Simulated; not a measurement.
Computed with an electronic-structure code on PBE0-D4/def2-TZVP structures; ΔE is electronic, products minus reactants. CCSD(T)/CBS adds triple-zeta CCSD(T) − MP2 to the extrapolated MP2 energy (def2 sets, frozen cores). DFT in def2-TZVPP. B3LYP here is the variant with VWN-RPA as its local correlation; programs differ in this. HSE06 is defined as in plane-wave codes. Each species was taken in one conformer, which may not be the lowest.

Reaction (ligand exchange at the Si–C bond): `CC(O)[SiH3]` + `OB(O)Cl` → `OB(Cl)O[SiH3]` + ethanol

```
             level  ΔE (kcal/mol)  difference from CCSD(T)/CBS
       LDA (SPW92)          -21.8                          4.4
            PBE-D4          -22.5                          3.7
         revPBE-D4          -22.2                          4.0
           BLYP-D4          -25.4                          0.8
         r2SCAN-D4          -25.6                          0.6
            B97M-V          -26.7                         -0.5
           PBE0-D4          -24.1                          2.1
          B3LYP-D4          -26.5                         -0.3
        r2SCANh-D4          -25.9                          0.3
          HSE06-D4          -24.0                          2.2
          BHLYP-D4          -28.6                         -2.4
      CAM-B3LYP-D4          -27.2                         -1.0
           ωB97X-V          -25.8                          0.4
            B2PLYP          -27.3                         -1.1
          PBE-QIDH          -25.9                          0.3
               PBE          -22.9                          3.3
            revPBE          -23.3                          2.9
              BLYP          -26.3                         -0.1
            r2SCAN          -25.7                          0.5
              PBE0          -24.4                          1.8
             B3LYP          -27.2                         -1.0
           r2SCANh          -26.0                          0.2
           r2SCAN0          -26.4                         -0.2
             HSE06          -24.3                          1.9
             BHLYP          -29.1                         -2.9
         CAM-B3LYP          -27.5                         -1.3
           LC-ωPBE          -25.0                          1.2
       HF/def2-SVP          -28.9                         -2.7
      MP2/def2-SVP          -24.4                          1.8
     CCSD/def2-SVP          -24.6                          1.6
     HF/def2-TZVPP          -32.0                         -5.8
    MP2/def2-TZVPP          -26.6                         -0.4
SCS-MP2/def2-TZVPP          -27.7                         -1.5
CCSD(T)/def2-TZVPP          -26.2                          0.0
     HF/def2-QZVPP          -32.4                         -6.2
    MP2/def2-QZVPP          -26.7                         -0.5
SCS-MP2/def2-QZVPP          -27.8                         -1.6
      HF/CBS(def2)          -32.5                         -6.3
     MP2/CBS(def2)          -26.6                         -0.4
    CCSD/CBS(def2)          -27.0                         -0.8
       CCSD(T)/CBS          -26.2                            0
```

Largest T1 diagnostic among the species: 0.012.

In def2-TZVPP, CCSD(T) changes the Hartree–Fock value by +5.9 kcal/mol (the triples alone add +0.8 kcal/mol) and MP2 changes it by +5.4 kcal/mol. Leaving LDA and LC-ωPBE aside and taking each functional with its dispersion term where it has one, the values spread over 6.5 kcal/mol, from BHLYP-D4 to revPBE-D4. LDA lies +1.2 kcal/mol from PBE without D4.

CCSD(T)/CBS has its own doubt, a few kJ/mol and more with outer-core shells, so smaller differences from it don't rank the levels.

Wall-clock times of runs on species here (6 to 12 atoms): BLYP-D4/def2-TZVPP single point (4 runs), 1.4 to 8 s each; PBE0-D4/def2-TZVPP single point (4 runs), 1.9 to 10 s each; CCSD(T)/def2-SVP single point (4 runs), 2 to 8.6 s each; B3LYP-D4/def2-TZVPP single point (4 runs), 2.5 to 11 s each; MP2/def2-QZVPP single point (4 runs), 11 to 43 s each; PBE0-D4/def2-TZVP vibrational analysis (4 runs), 63 s to 4 min each. They ran on 2 to 4 threads of Intel Xeon Platinum 8259CL or Intel Xeon Platinum 8375C (where recorded). Some hosts were shared, so the times are rough. The program was a development build.
